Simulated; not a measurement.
A set of 12 reactions (ligand exchange), with CCSD(T)/CBS values in kJ/mol:

```tsv
reaction	ΔE
`[SiH3][NH][AlH][SeH]` + HCl → `[SiH3][NH][AlH][Cl]` + H₂Se	-41.0
`[F][Ga]([F])[Br]` + HCl → `[F][Ga]([Cl])[Br]` + H–F	-40.2
`C[N](C)[Hf]([F])([Cl])[SeH]` + H₂S → `C[N](C)[Hf]([F])([SH])[Cl]` + H₂Se	14.8
`[GaH2][CH]1BO1` + `[CH3][Al]([OH])[SeH]` → `[CH3][Al]([OH])[Se][GaH2]` + `B1CO1`	-158.2
`[F][Cd][O][SiH3]` + HBr → `[F][Cd][Br]` + `O[SiH3]`	-121.3
`O[SiH2]O[Si](F)(Cl)Cl` + CH₃OH → `CO[Si](F)(Cl)Cl` + `O[SiH2]O`	14.6
`[SiH3][SiH]1O[CH2][AlH]1` + `O[SiH2]S` → `[SiH3]O[SiH2]S` + `[CH2]1O[SiH2][AlH]1`	-97.7
`CC[N](C)[SnH]([F])[Cl]` + `OC(F)(F)F` → `[F][SnH]([Cl])[O]C(F)(F)F` + `CCNC`	-14.3
`O[SiH](O)/C=C/[SiH3]` + `C[SiH](O)O` → `C[SiH](O)O[SiH](O)O` + `C=C[SiH3]`	-140.7
`B[CH2][SnH2][CH3]` + H–F → `[CH3][SnH2][F]` + `BC`	-38.9
`C[Si](F)(Cl)N=C=O` + `[OH][AlH2]` → `C[Si](F)(Cl)[O][AlH2]` + `N=C=O`	-38.8
`[CH3][AlH][SiH2]CF` + `[SiH3]S` → `[CH3][AlH][S][SiH3]` + `FC[SiH3]`	-104.7
```

Calculated with an electronic-structure code (gas phase, PBE0-D4/def2-TZVP geometries, no zero-point term in ΔE). CBS: MP2 limit from def2 TZ/QZ plus the TZ coupled-cluster correction, frozen cores. This one scheme is used for every species. DFT in def2-TZVPP. B3LYP here is the variant with VWN-RPA as its local correlation; programs differ in this. Elements past krypton have def2 core potentials. For Br, Cd, Ga, Hf, Se, Sn outer-core shells are correlated without core-valence functions, which leaves a few kJ/mol of doubt a bond. Scalar relativity is left out up to krypton. Each species was taken in one conformer, which may not be the lowest. Close contacts that the SMILES don't draw, and that count in the energies: Ga···O 2.10 Å in `[CH3][Al]([OH])[Se][GaH2]`; F···Al 2.06 Å in `[CH3][AlH][SiH2]CF`.

(1) Give the mean, mean absolute and largest difference (level minus CCSD(T)/CBS, kJ/mol) for: PBE-D4, PBE0-D4, B3LYP-D4, ωB97X-V, ωB97M-V, B2PLYP, PBE, r2SCAN, PBE0, B3LYP, HF/def2-QZVPP, HF/CBS(def2), MP2/CBS(def2), CCSD/CBS(def2). (An estimate is asked.)

The largest T1 diagnostic in the set is 0.018, for `N=C=O` (customary mark 0.02).

CCSD(T)/CBS is a level of theory with its own doubt, and the functionals carry their triple-zeta basis error, so these figures describe this set and don't rank the functionals.

Results:

(1) The calculation gave: 
```json
{"level": "PBE-D4", "mean": "5.5", "mean absolute": "7.9", "largest": "28.5"}
{"level": "PBE0-D4", "mean": "1.5", "mean absolute": "4.6", "largest": "18.8"}
{"level": "B3LYP-D4", "mean": "-1.4", "mean absolute": "4.3", "largest": "-17.9"}
{"level": "ωB97X-V", "mean": "-2.2", "mean absolute": "5.1", "largest": "-21.7"}
{"level": "ωB97M-V", "mean": "-2.3", "mean absolute": "3.6", "largest": "-12.9"}
{"level": "B2PLYP", "mean": "-2.1", "mean absolute": "5.3", "largest": "-18.4"}
{"level": "PBE", "mean": "4.7", "mean absolute": "9.8", "largest": "29.1"}
{"level": "r2SCAN", "mean": "-1.3", "mean absolute": "5.2", "largest": "-17.8"}
{"level": "PBE0", "mean": "0.7", "mean absolute": "5.9", "largest": "19.3"}
{"level": "B3LYP", "mean": "-2.6", "mean absolute": "7.4", "largest": "-29.4"}
{"level": "HF/def2-QZVPP", "mean": "-14.6", "mean absolute": "17.1", "largest": "-48.8"}
{"level": "HF/CBS(def2)", "mean": "-14.7", "mean absolute": "17.3", "largest": "-49.2"}
{"level": "MP2/CBS(def2)", "mean": "-0.5", "mean absolute": "4.3", "largest": "-11.7"}
{"level": "CCSD/CBS(def2)", "mean": "-1.9", "mean absolute": "2.3", "largest": "-6.2"}
```

Wall times of runs on species here (2 to 16 atoms): PBE-D4/def2-TZVPP single point (45 runs), 0.2 to 63 s each on 2 to 4 threads, plus one NVIDIA H100 GPU for 9 of the runs; B3LYP-D4/def2-TZVPP single point (45 runs), 0.25 to 23 s each on 2 to 4 threads, plus one NVIDIA H100 GPU for 9 of the runs; wB97X-V/def2-TZVPP single point (45 runs), 0.4 to 22 s each on 2 to 4 threads, plus one NVIDIA H100 GPU for 9 of the runs; CCSD(T)/def2-QZVPP single point (9 runs), 0.75 to 87 s each on 2 threads, plus one NVIDIA H100 GPU for one of the runs; CCSD(T)/def2-TZVPP single point (45 runs), 0.25 s to 7 min each on 2 to 4 threads, plus one NVIDIA H100 GPU for 9 of the runs; PBE0-D4/def2-TZVP vibrational analysis (36 runs), 1.2 s to 3.6 min each on 2 to 4 threads, plus one NVIDIA H100 GPU for 5 of the runs. They ran on various AMD EPYC, Arm Neoverse and Intel Xeon processors (where recorded). Some hosts and some GPUs were shared with other jobs. The program was a development build.
